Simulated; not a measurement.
Consider the cleavage of the Si–B bond: `CB(Cl)B[SiH3]` + `[OH][Al]([OH])[OH]` → `[OH][Al]([OH])[O][SiH3]` + `BB(C)Cl`.

Isolated molecules relaxed with PBE0-D4/def2-TZVP; ΔE leaves out vibrations. CCSD(T)/CBS adds triple-zeta CCSD(T) − MP2 to the extrapolated MP2 energy (def2 sets, frozen cores). This one scheme is used for every species. DFT in def2-TZVPP. One conformer a species, not always the lowest.

**Question.** Is it downhill or uphill in electronic energy at CCSD(T)/CBS, and by how much? (Best estimate.)

**Answer.** The calculation gave: Downhill: ΔE = -111.8 kJ/mol.

**Question.** What do these levels give: PBE-D4, r2SCAN-D4, ωB97X-V, ωB97M-V, r2SCAN, MP2/CBS(def2)? (An estimate is asked.)

**Answer.** The calculation gave: PBE-D4 -84.9, r2SCAN-D4 -104.3, ωB97X-V -111.4, ωB97M-V -113.0, r2SCAN -104.9, MP2/CBS(def2) -118.1 kJ/mol.

Largest T1 diagnostic among the species: 0.013.

In def2-TZVPP, CCSD(T) changes the Hartree–Fock value by +33.9 kJ/mol (the triples alone add +4.8 kJ/mol) and MP2 changes it by +27.6 kJ/mol. From PBE to PBE0 (25 % exact exchange), in def2-TZVPP and without D4, ΔE moves by −10.8 kJ/mol.

Wall-clock times of runs on species here (7 to 12 atoms): PBE-D4/def2-TZVPP single point (4 runs), 1.2 to 3.2 s each; PBE0-D4/def2-TZVP vibrational analysis (2 runs), 31 s to 2.2 min each. They ran on 2 to 4 threads of various AMD EPYC, Arm Neoverse and Intel Xeon processors. The hosts were shared with other jobs. The program was a development build.
